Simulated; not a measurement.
Removal energies from the neptunium ion Np7+, [Rn], by Delta-SCF beside the eigenvalue of the level emptied. All-electron calculation, scalar-relativistic Kohn-Sham, BLYP, spin-polarised, spherical densities, finite nucleus; Fermi nuclear charge, rms radius of each element as measured or else 0.836 A^(1/3) + 0.57 fm. Program: a radial shooting solver on a logarithmic mesh with Libxc functionals. Open shells are filled with parallel spins first.

removed from                  final configuration  Delta-SCF (eV)  -eigenvalue (eV)
6p                                       [Hg] 6p5          109.68            102.89
6s                         [Xe] 4f14 5d10 6s1 6p6          141.80            134.06
5d                          [Xe] 4f14 5d9 6s2 6p6          209.80            198.73
5p            [Kr] 4d10 4f14 5s2 5p5 5d10 6s2 6p6          325.32            313.22

Timing: 5 timed runs behind this took 0.32 to 0.34 s of wall time each (median 0.33 s), on one thread (processor not recorded).
